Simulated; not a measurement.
Values are calculated unless marked as measured or tabulated.
Mo+, 41 electrons, occupied as [Kr] 4d4.75 5s0.25 (fractional occupations, a model configuration).

Level of theory: scalar-relativistic Kohn-Sham, r2SCAN, spin-polarised, spherical densities, finite nucleus; open shells are filled with parallel spins first (spin-orbit coupling, left out, can overturn this in heavy ions); meta-GGA in the generalised Kohn-Sham scheme; Fermi nuclear charge, rms radius 4.4091 fm (a radial shooting solver on a logarithmic mesh with Libxc functionals).

Energy parts (hartree):
| part | energy |
|---|---|
| total | -4049.07248 |
| kinetic | 4175.01920 |
| electron-nucleus | -9747.53778 |
| Hartree | 1647.40395 |
| exchange-correlation | -123.95785 |

Orbitals (lengths in bohr, moments of r in powers of bohr; r(max) is where P^2 peaks; r(90%) holds 90 % of the orbital's charge):
orbital,occ.,eigenvalue (hartree),r(max),<r>,<1/r>,r(90%)
1s up,1,-730.3078,0.02287,0.03517,43.54,0.0630
1s down,1,-730.3090,0.02287,0.03517,43.54,0.0630
2s up,1,-103.8182,0.1295,0.1536,9.820,0.237
2s down,1,-103.7921,0.1295,0.1536,9.821,0.237
2p up,3,-92.74143,0.1036,0.1340,9.532,0.218
2p down,3,-92.72282,0.1036,0.1339,9.533,0.218
3s up,1,-18.07782,0.3829,0.4278,3.377,0.632
3s down,1,-18.06972,0.3831,0.4279,3.375,0.632
3p up,3,-14.41449,0.3768,0.4299,3.206,0.649
3p down,3,-14.40382,0.3769,0.4300,3.204,0.649
3d up,5,-8.47580,0.3234,0.4153,2.967,0.663
3d down,5,-8.45489,0.3237,0.4153,2.966,0.663
4s up,1,-2.74368,0.9958,1.118,1.213,1.63
4s down,1,-2.61986,0.9865,1.106,1.230,1.61
4p up,3,-1.77522,1.078,1.247,1.073,1.85
4p down,3,-1.63320,1.067,1.229,1.092,1.82
4d up,4.75,-0.44901,1.379,1.828,0.7312,2.93
4d down,0,-0.27054,1.344,1.870,0.7359,3.10
5s up,0.25,-0.38801,2.728,3.136,0.4110,4.60

The highest occupied level is 5s up at -10.558 eV. The spin density at the nucleus is -0.693 e/bohr^3 (1s 0.075, 2s -1.340, 3s 1.188, 4s -4.438, 5s 3.822). The density falls to 0.001 e/bohr^3 at r = 4.01 bohr. Spin moment in Bohr magnetons: 5.

Run time: the run behind this took 0.24 s on one thread of Arm Neoverse N1. The host was shared with other jobs.
